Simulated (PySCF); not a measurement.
# Two-component Hartree-Fock for Ac⁶⁵⁺ (actinium, charge +65)

Start: [Ar] 3d6; 3d3/2 filled at m_j = -3/2, -1/2, +1/2, +3/2; 3d5/2 filled at m_j = +3/2, +5/2. Calculated with PySCF 2.14 in an even-tempered Gaussian basis (15 s from 22 bohr⁻², ratio 2.8; 13 p from 29 bohr⁻², ratio 2.8; 8 d from 29 bohr⁻², ratio 2.8; 3 f from 96 bohr⁻², ratio 3): generalised Hartree-Fock with the X2C-1e Hamiltonian and a Gaussian nucleus; one run each with spin-orbit coupling (SO) switched off, then screened by Boettger's factors.

```
spinor shell  electrons  ε, spin-free (eV)  ε, screened SO (eV)  weight of nominal j (screened SO)  rms radius, screened SO (bohr)
       1s1/2          2          -112068.4            -111998.4                              1.000                          0.0161
       2s1/2          2           -24529.3             -24503.7                              1.000                          0.0647
       2p1/2          2           -21377.8             -23787.4                              1.000                          0.0543
       2p3/2          4           -21377.8             -20486.6                              1.000                          0.0633
       3s1/2          2            -9169.8              -9161.8                              1.000                           0.161
       3p1/2          2            -8253.1              -8871.2                              1.000                           0.152
       3d3/2          4            -7522.3              -7613.6                              0.998                           0.144
       3d5/2          2            -7522.3              -7440.5                              0.998                           0.148
```

Q: Where does 3p3/2 lie, and what is the 3p spin-orbit splitting (screened SO)?

A: At -8017.6 eV, 853.60 eV above 3p1/2.

```csv
quantity,spin-free,screened SO
E (hartree),-21440.29533,-21513.39231
M_J,4,4
⟨J²⟩,20.000,20.002
⟨L²⟩,6.000,13.759
⟨S²⟩,6.000,2.745
```

Each row is a mean over spinors that exchange with the open shell spreads, by up to 47.698 eV (3p3/2).

Breit and QED terms are absent; they matter most for the inner s and p1/2 levels.

Densities and radii are taken from the X2C orbitals without a picture-change correction, which distorts them close to the nucleus.

Without spin-orbit coupling the j labels of p, d and f shells carry no meaning; the spin-free column gives the mean over the occupied spinors of each nl shell.

Time and hardware: of two timed runs behind this, the shorter took 5.5 s of wall time and the longer 15 s, on one thread of Arm Neoverse V1. The hosts were shared with other jobs, which can slow a run. Work shared with other runs, such as the integrals, isn't counted.
